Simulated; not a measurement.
trans-PdMe2(CNMe)2 (C₆H₁₂N₂Pd), 21 atoms. Hardware: 4 threads of Intel Xeon 6975P-C on a shared host.

In the def2 sets Pd takes a core potential; there is no spin–orbit coupling.

How many basis functions does each of these runs have, and roughly what does it cost? LC-ωPBE (ω = 0.20 bohr⁻¹)/def2-SVP, charge 0 triplet, energy, from earlier orbitals; PBE-D4/def2-TZVP, charge 0 triplet, energy, from earlier orbitals; PBE0-D4/def2-TZVP, charge 0 unrestricted singlet, energy, from earlier orbitals; LC-ωPBE (ω = 0.15 bohr⁻¹)/def2-SVP, charge 0 singlet, energy, from earlier orbitals; r2SCAN-D4/def2-TZVP, charge 0 triplet, energy, from earlier orbitals; PBE0-D4/def2-TZVP, charge 0 triplet, energy, from earlier orbitals; PBE-D4/def2-TZVP, charge 0 unrestricted singlet, energy, from earlier orbitals; LC-ωPBE (ω = 0.30 bohr⁻¹)/def2-SVP, charge 0 singlet, energy, from earlier orbitals; PBE0-D4/def2-SVP, charge 0 unrestricted singlet, energy with a search over starts; PBE-D4/def2-TZVP, charge 1 doublet at the geometry of the charge 0 singlet, energy, from earlier orbitals; LC-ωPBE (ω = 0.10 bohr⁻¹)/def2-SVP, charge 0 triplet, energy, from earlier orbitals; PBE-D4/def2-TZVPD, charge -1 doublet at the geometry of the charge 0 singlet, energy, from earlier orbitals.

Other jobs shared the machine, so times can vary by a factor of up to 3. A dash marks memory too small to be measured apart from the calling script's.

| run | functions | fitting or Cholesky vectors | wall time | peak host memory (GiB) |
| --- | --- | --- | --- | --- |
| LC-ωPBE (ω = 0.15 bohr⁻¹)/def2-SVP, charge 0 singlet, energy, from earlier orbitals | 203 | 2272 | 1.8 s | – |
| LC-ωPBE (ω = 0.30 bohr⁻¹)/def2-SVP, charge 0 singlet, energy, from earlier orbitals | 203 | 2272 | 1.9 s | – |
| LC-ωPBE (ω = 0.20 bohr⁻¹)/def2-SVP, charge 0 triplet, energy, from earlier orbitals | 203 | 2272 | 3.2 s | – |
| LC-ωPBE (ω = 0.10 bohr⁻¹)/def2-SVP, charge 0 triplet, energy, from earlier orbitals | 203 | 2272 | 4 s | – |
| PBE-D4/def2-TZVP, charge 0 unrestricted singlet, energy, from earlier orbitals | 360 | 2277 | 4.2 s | 0.75 |
| PBE0-D4/def2-SVP, charge 0 unrestricted singlet, energy with a search over starts | 203 | 2127 | 4.6 s | 1 |
| PBE-D4/def2-TZVP, charge 0 triplet, energy, from earlier orbitals | 360 | 2277 | 4.7 s | 0.75 |
| PBE-D4/def2-TZVP, charge 1 doublet at the geometry of the charge 0 singlet, energy, from earlier orbitals | 360 | 2277 | 5 s | 0.79 |
| r2SCAN-D4/def2-TZVP, charge 0 triplet, energy, from earlier orbitals | 360 | 2277 | 9.5 s | 0.88 |
| PBE0-D4/def2-TZVP, charge 0 unrestricted singlet, energy, from earlier orbitals | 360 | 2323 | 12 s | 2.2 |
| PBE-D4/def2-TZVPD, charge -1 doublet at the geometry of the charge 0 singlet, energy, from earlier orbitals | 444 | 2373 | 12 s | 1.2 |
| PBE0-D4/def2-TZVP, charge 0 triplet, energy, from earlier orbitals | 360 | 2323 | 13 s | 2.2 |
